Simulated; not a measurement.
Values are calculated unless marked as measured or tabulated.
Cf XCVI, configuration [He] 2s1. Code: a radial shooting solver on a logarithmic mesh with Libxc functionals. Model: Dirac Kohn-Sham, exchange-only PBE, spin-unpolarised, spherical densities, finite nucleus; Fermi nuclear charge, rms radius 5.84 fm (estimated from 0.836 A^(1/3) + 0.57 fm).

Radial electron density D(r) = 4 pi r^2 rho(r):

r (bohr),D(r) (e/bohr)
0.0009808,27.53
0.00108,30.94
0.001179,34.36
0.001298,38.45
0.001417,42.52
0.00156,47.32
0.001717,52.52
0.001875,57.61
0.002064,63.51
0.002254,69.22
0.002481,75.71
0.002731,82.43
0.002982,88.71
0.003283,95.60
0.003585,101.8
0.003946,108.4
0.004343,114.5
0.004743,119.6
0.005221,124.3
0.005701,127.7
0.006275,130.1
0.006853,131.1
0.007543,130.4
0.008303,128.0
0.009067,124.1
0.009981,118.1
0.0109,111.0
0.012,101.9
0.01321,91.60
0.01442,81.53
0.01587,70.35
0.01733,60.42
0.01908,50.44
0.02083,42.47
0.02293,35.38
0.02525,30.11
0.02757,26.83
0.03035,24.70
0.03314,23.71
0.03648,23.18
0.04015,22.71
0.04384,21.93
0.04826,20.45
0.0527,18.44
0.05801,15.66
0.06386,12.51
0.06973,9.613
0.07676,6.725
0.08382,4.524
0.09226,2.704
0.1007,1.555
0.1109,0.7724
0.1221,0.3436
0.1333,0.1471
0.1467,0.05143
0.1602,0.01731
0.1764,0.004541

D(r) has 1 maximum, at r = 0.00696 bohr.

Run time: the calculation behind this needed 0.02 s of wall time on one thread (processor not recorded).
